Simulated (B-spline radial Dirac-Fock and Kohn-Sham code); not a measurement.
**Two-hole binding energies of Og**

System: the free oganesson atom, 1s2 2s2 2p6 3s2 3p6 3d10 4s2 4p6 4d10 4f14 5s2 5p6 5d10 5f14 6s2 6p6 6d10 7s2 7p6 (predicted ground configuration).

Method: relaxed Dirac-Fock hole states (ΔSCF) with Breit and QED corrections and a finite nucleus. Computed with a B-spline atomic structure program. U is the two-hole binding energy less the two single-hole energies, the effective repulsion of the holes after relaxation. Each two-hole energy is an average over J within one jj subconfiguration.

```csv
holes,E(a) (eV),E(b) (eV),E(ab) (eV),U (eV)
1s⁻¹ 2p3/2⁻¹,220729.8,30768.6,252122.0,623.6
2p1/2⁻²,45333.2,45333.2,91471.8,805.3
2s⁻¹ 3d3/2⁻¹,46380.9,7728.7,54314.5,204.9
2p1/2⁻¹ 3p3/2⁻¹,45333.2,8588.7,54114.5,192.6
2s⁻¹ 3d5/2⁻¹,46380.9,7167.2,53733.3,185.2
2p1/2⁻¹ 3d3/2⁻¹,45333.2,7728.7,53267.9,206.0
2p1/2⁻¹ 3d5/2⁻¹,45333.2,7167.2,52688.9,188.5
2p3/2⁻¹ 3p1/2⁻¹,30768.6,12166.6,43163.5,228.2
3d3/2⁻¹ 3d5/2⁻¹,7728.7,7167.2,15040.9,145.0
3d5/2⁻²,7167.2,7167.2,14473.2,138.8
4d3/2⁻²,2047.3,2047.3,?,?
4d3/2⁻¹ 4d5/2⁻¹,2047.3,1889.3,3988.9,52.3
4d5/2⁻²,1889.3,1889.3,3829.1,50.5
5p3/2⁻²,631.6,631.6,1289.4,26.3
```

Problem. Give the missing two-hole energy and U.

Solution. E(ab) = 4147.5 eV and U = 52.8 eV.
